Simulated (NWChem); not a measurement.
Species: CH$_{7}$AlO; SMILES of its parts CO.[AlH3]

```xyz
10

Al    -0.0739    -1.2883    -0.0598
H     -0.7107    -1.1303    -1.5268
H      1.3775    -1.9624     0.0289
H     -1.0994    -1.4309     1.1586
C     -0.3389     1.7178     0.0134
O      0.5630     0.6075     0.2351
H      0.1299     2.6402     0.3652
H     -1.2263     1.5026     0.6082
H     -0.6080     1.7915    -1.0441
H      1.4065     0.7568    -0.2236
```
Atoms are numbered in this order, from 1.

Computed with NWChem. All runs use the structure optimised with B3LYP/6-31G* (spherical d). B3LYP is NWChem's, with the RPA form of VWN correlation. Atomic charges in e: unrestrained fits to the electrostatic potential beside Mulliken populations; buried atoms are poorly determined by the fit.

Question: Estimate the computed values for B3LYP/def2-SVP. Quantities: ESP Al1; Mulliken Al1; ESP C5; Mulliken C5; ESP O6; Mulliken O6; relative RMS misfit of the potential (%).

Answer: The ESP Al1 comes out as 0.60 and the Mulliken Al1 is 0.45. The ESP C5 is 0.25, the Mulliken C5 comes out as 0.16 and the ESP O6 is -0.42. The Mulliken O6 comes out as -0.34. The relative RMS misfit of the potential (%) is 21.
